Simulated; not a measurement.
Trial structure: Si(Me)(OEt)2H, multiplicity 3.

```xyz
22

Si     0.1052    -1.3077     0.5242
C     -0.5941    -2.6030    -0.6693
O     -0.9658    -0.1526     1.0462
C     -1.8344     0.6411     0.3485
C     -2.5677     1.5715     1.3226
O      1.3216    -0.6145    -0.3836
C      2.1796     0.4312    -0.0814
C      2.7805     1.0043    -1.3488
H      0.5229    -1.7359     1.7938
H     -1.0217    -2.1776    -1.5629
H     -1.3534    -3.1749    -0.1454
H      0.2101    -3.2733    -0.9796
H     -1.2997     1.2661    -0.3601
H     -2.5579     0.0790    -0.2527
H     -3.1548     0.9966     2.0205
H     -3.2332     2.2221     0.8026
H     -1.8670     2.1741     1.8705
H      1.6472     1.2271     0.4577
H      2.9685     0.0679     0.5783
H      1.9634     1.4004    -1.9893
H      3.4697     1.7885    -1.1090
H      3.2810     0.1698    -1.8827
```
Charge 0, spin multiplicity 3.

Question: What does the optimisation end at, by PBE0/def2-SVP, unrestricted?

Answer: After 82 energy evaluations the energy has fallen by 325.3 kJ/mol and it ends as a complex of C3H9OSi + C2H5O (closest contact O3···H11 2.6 Å). Against the intended bonding: No longer counted as bonds: Si1–O3 (1.66 → 2.96 Å). The end point (C1): very flat minimum (lowest mode 18 cm⁻¹; its symmetry is not resolved).

Final geometry:
```xyz
22

Si     0.5333    -0.9362    -0.0834
C     -0.1913    -2.6528    -0.2826
O     -2.1929    -0.3585     0.9125
C     -2.3533     0.9822     0.9889
C     -3.7462     1.4629     1.3468
O      2.0867    -1.0323    -0.7229
C      3.0682    -0.0376    -0.6011
C      3.0066     0.9679    -1.7340
H      0.6677    -0.5330     1.3662
H     -0.2435    -2.9333    -1.3452
H     -1.2032    -2.6837     0.1445
H      0.4444    -3.3893     0.2353
H     -1.5937     1.3377     1.7287
H     -1.9717     1.4383     0.0442
H     -4.4717     1.1447     0.5833
H     -3.7787     2.5610     1.4150
H     -4.0639     1.0445     2.3134
H      2.9852     0.4849     0.3735
H      4.0509    -0.5411    -0.6022
H      2.0494     1.5130    -1.7244
H      3.8221     1.7034    -1.6515
H      3.0954     0.4575    -2.7049
```

At this level the state lies 459.6 kJ/mol above the end found at multiplicity 1. At the end point <S²> = 2.01. Which piece holds the spin is not read from the run. Distances between the pieces and their soft modes are only loosely converged. Bonds are judged by distance (1.2 times the sum of covalent radii, 1.32 for bridging hydrogen, 1.5 where pieces are held stiffly; atoms across a flat four-ring of two O, N, S or halogen bridges, and doubly bridged s-block atoms, are not joined).
